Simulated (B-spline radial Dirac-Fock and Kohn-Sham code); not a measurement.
**Binding energies of Cm⁸⁷⁺**

System: Cm⁸⁷⁺ in the configuration 1s2 2s2 2p5; nuclear rms radius 5.8153 fm (A = 247).

The run's input, task.json:

```json
{"items": [{
  "Z": 96,
  "q": 87,
  "cfg": [[1, 0, 2], [2, 0, 2], [2, 1, 5]],
  "A": 247,
  "rrms": 5.8153,
  "do": ["binding"]
}]}
```

Launch: `python xray_run.py task.json out`

Method: ΔSCF Dirac-Fock with Breit, self-energy and vacuum polarisation, finite nucleus, configuration average. Computed with a radial B-spline solver. No correlation. Energies are counted from the vacuum level.

All terms are in eV, carry their sign (relaxation lowers the binding energy) and add up to the binding energy; ⟨r⟩ is the mean radius of the orbital in the initial state.

```
subshell  −ε (Koopmans)  relaxation    Breit      QED  binding energy  ⟨r⟩ (bohr)
      1s       139191.5      -25.86  -511.45  -301.00        138353.2       0.013
      2s        33872.4       -2.88   -62.45   -53.76         33753.3       0.052
      2p        29919.7       -3.34   -67.39    -7.89         29841.1       0.052
```

For the deepest level, K (1s), the Breit terms make up -0.370 % of the binding energy, QED -0.218 % and orbital relaxation -0.019 %.

Going to the tabulated ground configuration of the next ion removes an electron from L2,3 (2p), computed at 29841.1 eV. NIST lists 28180 ± 250 eV as the ionisation energy of this species (theoretical), -1661.09 eV from the computed value. Where a p, d or f shell is open in either ion the computed value averages over both j values and all terms, while the table refers to the lowest levels; that difference holds spin-orbit splitting (largest in heavy or highly charged ions), term energies where several electrons share open shells, and correlation, and it can reach 10 % or more.
